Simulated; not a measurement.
Consider the cleavage of the Al–B bond: `C[BH][Al]([OH])[F]` + HBr → `[OH][Al]([F])[Br]` + `BC`.

Program: an electronic-structure code. Geometries: PBE0-D4/def2-TZVP. ΔE: electronic, gas phase. CCSD(T)/CBS is the MP2 limit (def2-TZVPP, def2-QZVPP) plus CCSD(T) − MP2 in def2-TZVPP, frozen cores. This one scheme is used for every species. Functionals use def2-TZVPP. HSE06 is defined as in plane-wave codes. For Br outer-core shells are correlated without core-valence functions, which leaves a few kJ/mol of doubt a bond. Scalar relativity is left out up to krypton. One conformer a species, not always the lowest.

CCSD(T)/CBS gives -43.3 kcal/mol.

(1) Another level gave -42.9 kcal/mol. Which?
A. revPBE-D4/def2-TZVPP
B. CCSD/def2-TZVPP
C. MP2/def2-TZVPP
D. HSE06-D4/def2-TZVPP

Largest T1 diagnostic among the species: 0.012.

Answers

(1) B. CCSD/def2-TZVPP -42.9, MP2/def2-TZVPP -45.2, revPBE-D4 -39.3, HSE06-D4 -41.4 kcal/mol.

From PBE to PBE0 (25 % exact exchange), in def2-TZVPP and without D4, ΔE moves by −2.5 kcal/mol. At CCSD(T), def2-SVP lies +2.6 kcal/mol from the extrapolated value and def2-TZVPP +0.9 kcal/mol.

CCSD(T)/CBS has its own doubt, a few kJ/mol and more with outer-core shells, so smaller differences from it don't rank the levels.

Wall-clock times of runs on species here (2 to 10 atoms): revPBE-D4/def2-TZVPP single point (4 runs), 0.59 to 1.9 s each; PBE0-D4/def2-TZVP vibrational analysis (4 runs), 3.5 s to 1.9 min each. They ran on 2 to 4 threads of AMD EPYC 7R13 (where recorded). Some hosts were shared, so the times are rough. The program was a development build.
